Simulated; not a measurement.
Reaction (ligand exchange at the Si–Cl bond): `C[Si](F)(F)Cl` + H–F → `C[Si](F)(F)F` + HCl

Isolated molecules relaxed with PBE0-D4/def2-TZVP; ΔE leaves out vibrations. CCSD(T)/CBS is the MP2 limit (def2-TZVPP, def2-QZVPP) plus CCSD(T) − MP2 in def2-TZVPP, frozen cores. This one scheme is used for every species. Functionals use def2-TZVPP. B3LYP here is the variant with VWN-RPA as its local correlation; programs differ in this. HSE06 is defined as in plane-wave codes.

```csv
level,ΔE (kJ/mol),difference from CCSD(T)/CBS
LDA (SPW92),-50.4,2.4
PBE-D4,-44.8,8.0
revPBE-D4,-41.1,11.7
BLYP-D4,-53.3,-0.5
r2SCAN-D4,-54.6,-1.8
B97M-V,-58.0,-5.2
PBE0-D4,-46.4,6.4
B3LYP-D4,-54.9,-2.1
r2SCANh-D4,-54.3,-1.5
r2SCAN0-D4,-53.9,-1.1
HSE06-D4,-46.1,6.7
BHLYP-D4,-58.1,-5.3
CAM-B3LYP-D4,-60.5,-7.7
ωB97X-V,-54.1,-1.3
B2PLYP,-58.9,-6.1
PBE,-48.6,4.2
revPBE,-48.2,4.6
BLYP,-61.0,-8.2
r2SCAN,-55.5,-2.7
PBE0,-49.7,3.1
B3LYP,-61.1,-8.3
r2SCAN0,-55.0,-2.2
HSE06,-49.3,3.5
BHLYP,-64.0,-11.2
LC-ωPBE,-53.9,-1.1
RPA@PBE/def2-TZVPP,-60.0,-7.2
HF/def2-SVP,-57.8,-5.0
MP2/def2-SVP,-52.3,0.5
CCSD(T)/def2-SVP,-55.0,-2.2
HF/def2-TZVPP,-69.4,-16.6
MP2/def2-TZVPP,-51.5,1.3
SCS-MP2/def2-TZVPP,-57.3,-4.5
CCSD/def2-TZVPP,-60.1,-7.3
CCSD(T)/def2-TZVPP,-57.3,-4.5
HF/def2-QZVPP,-71.2,-18.4
MP2/def2-QZVPP,-49.6,3.2
SCS-MP2/def2-QZVPP,-55.3,-2.5
HF/CBS(def2),-71.5,-18.7
MP2/CBS(def2),-47.0,5.8
CCSD/CBS(def2),-55.6,-2.8
CCSD(T)/CBS,-52.8,0
```

Largest T1 diagnostic among the species: 0.011.

The D4 term adds +6.3 kJ/mol with B3LYP and +3.3 kJ/mol with PBE0; it sums over pairs of atoms, weighted by their polarisabilities, and B3LYP, whose exchange is more repulsive, gets the larger term. Leaving LDA and LC-ωPBE aside and taking each functional with its dispersion term where it has one, the values spread over 19.4 kJ/mol, from CAM-B3LYP-D4 to revPBE-D4. In def2-TZVPP, CCSD(T) changes the Hartree–Fock value by +12.0 kJ/mol (the triples alone add +2.8 kJ/mol) and MP2 changes it by +17.8 kJ/mol.

CCSD(T)/CBS has its own doubt, a few kJ/mol and more with outer-core shells, so smaller differences from it don't rank the levels.

Wall times of runs on species here (2 to 8 atoms): BLYP-D4/def2-TZVPP single point (4 runs), 0.15 to 1.4 s each on 2 to 4 threads; PBE0-D4/def2-TZVPP single point (4 runs), 0.15 to 1.9 s each on 2 to 4 threads; CAM-B3LYP-D4/def2-TZVPP single point (4 runs), 0.2 to 2.2 s each on 2 to 4 threads; r2SCANh-D4/def2-TZVPP single point (4 runs), 0.45 to 2.8 s each on 2 to 4 threads; HSE06-D4/def2-TZVPP single point, 2.2 s on 2 threads; PBE0-D4/def2-TZVP vibrational analysis (4 runs), 1.2 to 71 s each on 2 to 4 threads. The processor was Intel Xeon Platinum 8488C (where recorded). Some hosts were shared, so the times are rough. The program was a development build.
